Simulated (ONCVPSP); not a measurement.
Cm (Z = 96): ONCV pseudisation with LDA (Perdew-Wang 92), fully relativistic reference atom.

ONCVPSP 4.0.1 input, shortened (lines: element, Z, core and valence counts, functional; n l f; lmax; l rc ep ncon nbas qcut; lloc lpopt rc5 dvloc0; l nproj debl; icmod fcfact rcfact), LDA (Perdew-Wang 92), fully relativistic:

```
  Cm 96.00   13    5  -001012      upf
    1    0    2.00
    2    0    2.00
    2    1    6.00
    3    0    2.00
    3    1    6.00
    3    2   10.00
    4    0    2.00
    4    1    6.00
    4    2   10.00
    4    3   14.00
    5    0    2.00
    5    1    6.00
    5    2   10.00
    5    3    7.00
    6    0    2.00
    6    1    6.00
    6    2    1.00
    7    0    0.50
    3
    0    2.45    0.00    4    8    5.90
    1    1.75    0.00    3    6    4.80
    2    3.75    0.00    4    9    4.90
    3    1.15    0.00    4    7    8.70
    4    3    0.75    0.00
    0    2    3.20
    1    2    3.50
    2    2    2.60
    3    1    1.00
    3    4.75    1.00
```

Open shells are filled in proportion to 2j + 1.

Poles of the logarithmic derivatives, all-electron (AE) and pseudo (PS). Narrow ghost or core levels that the grid stepped over were put in at their known energies. s: poles at -2.3, 2.0 (AE) and -2.3, 1.7, 2.6 (PS) Ha. p3/2: poles at 1.0 (AE) and 1.0 (PS) Ha. p1/2: poles at -0.3 (AE) and -0.3 (PS) Ha. d5/2: poles at -0.3, 1.4, 3.9 (AE) and -3.5, -0.3, 1.3, 3.9 (PS) Ha. d3/2: poles at -0.3, 1.3, 3.8 (AE) and -2.6, -0.3, 1.3, 3.8 (PS) Ha. f7/2: poles at 2.7 (AE) and 2.8 (PS) Ha. f5/2: poles at 2.5 (AE) and 2.6 (PS) Ha. Test radii: s 2.49, p3/2 1.78, p1/2 1.78, d5/2 3.80, d3/2 3.80, f7/2 1.16, f5/2 1.16 bohr.

* Cutoffs needed: 148 Ha and 171 Ha (the cutoffs (Ha) at which the residual kinetic energy of the hardest occupied pseudo-wave falls to 1 and 0.1 mHa per electron)
* Ghost test: ghosts flagged at negative energy: s at -546.4 eV, p3/2 at -281.0 eV, d5/2 at -95.9 eV, p1/2 at -196.2 eV, d3/2 at -69.7 eV; GHOST(+) flagged for s at 55.9 eV; a true bound ghost makes a file unfit for plane-wave use
* Largest excitation error: -1.0 meV (all-electron minus pseudo) for 5f7 6s2 6p6 6d1 7s2, out of 4 test configurations
* rms error of d²Exc/dni dnj: 6.96 mHa without and 5.44 mHa with the model core

The ONCVPSP run behind this took 12 s of wall time on one thread (processor not recorded).
